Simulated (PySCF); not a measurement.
## ²⁹Si chemical shifts

No solvent, rapidly exchanging positions averaged, single conformer, non-relativistic Hamiltonian. Shieldings: GIAO PBE0/pcSseg-1; geometry: GFN2-xTB; PySCF 2.14.0 with density-fitted response routines.

Shieldings were converted by a linear fit to measured shifts: ²⁹Si (scatter 8.9 ppm rms, 25.8 ppm with the 6 outliers that the fit left out vs TMS, solution or neat liquid). Occasional misses reach two or three times the rms, and more in compound classes unlike the fitted ones.

Question: Give the ²⁹Si shifts of `F[SiH2]C([SiH3])[SiH3]`, `C=C(C=O)[SiH2]SC`, `[SiH3][Si@@H]([SiH2]P)n1cccc1`, `C#C[SiH2]SC`, `C#CCC[Si@H]1C[C@H](C#N)C1`.

Answer: 
```json
{"compound": "[F:1][SiH2:2][CH:3]([SiH3:4])[SiH3:5]", "environment": "Si2: silicon bonded to C, F, 2 H", "δ (ppm)": "0.9"}
{"compound": "[F:1][SiH2:2][CH:3]([SiH3:4])[SiH3:5]", "environment": "Si4/5: silicon bonded to C, 3 H (×2)", "δ (ppm)": "-64.8"}
{"compound": "C=C(C=O)[SiH2]SC", "environment": "silicon bonded to C, S, 2 H", "δ (ppm)": "-30.4"}
{"compound": "[SiH3:1][Si@@H:2]([SiH2:3][PH2:4])[n:5]1[cH:6][cH:7][cH:8][cH:9]1", "environment": "Si2: silicon bonded to N, 2 Si, H", "δ (ppm)": "-29.7"}
{"compound": "[SiH3:1][Si@@H:2]([SiH2:3][PH2:4])[n:5]1[cH:6][cH:7][cH:8][cH:9]1", "environment": "Si3: silicon bonded to P, Si, 2 H", "δ (ppm)": "-81.1"}
{"compound": "[SiH3:1][Si@@H:2]([SiH2:3][PH2:4])[n:5]1[cH:6][cH:7][cH:8][cH:9]1", "environment": "Si1: silicon bonded to Si, 3 H", "δ (ppm)": "-99.8"}
{"compound": "C#C[SiH2]SC", "environment": "silicon bonded to C, S, 2 H", "δ (ppm)": "-49.1"}
{"compound": "C#CCC[Si@H]1C[C@H](C#N)C1", "environment": "silicon bonded to 3 C, H, in a 4-membered ring", "δ (ppm)": "-7.5"}
```

Question: Match the shifts -13.3, -32.6, -48.5, -58.8, -80.8 ppm to `C=C(O[SiH2]O)C(F)(F)F`, `CCC1=CC(NC=O)=C[SiH2]1`, `C=CCCc1cnoc1[SiH3]`, `CO[C@@H]1O[SiH2]O[C@@]1(C)CF`, `CCO[Si@H]1OC[C@@H](F)CO1`.

Answer: -13.3: CO[C@@H]1O[SiH2]O[C@@]1(C)CF (silicon bonded to 2 O, 2 H, in a 5-membered ring); -32.6: C=C(O[SiH2]O)C(F)(F)F (silicon bonded to 2 O, 2 H); -48.5: CCC1=CC(NC=O)=C[SiH2]1 (silicon bonded to 2 C, 2 H, in a 5-membered ring); -58.8: CCO[Si@H]1OC[C@@H](F)CO1 (silicon bonded to 3 O, H, in a 6-membered ring); -80.8: C=CCCc1cnoc1[SiH3] (silicon bonded to C, 3 H).

Run times: 10 timed runs behind this (PBE0/pcSseg-1 NMR shielding; inputs of 11 to 21 atoms) took 28 s to 2.4 min of wall time each (median 1.8 min), on one thread of various Arm Neoverse and Intel Xeon processors. The hosts were shared with other jobs, which can slow a run.
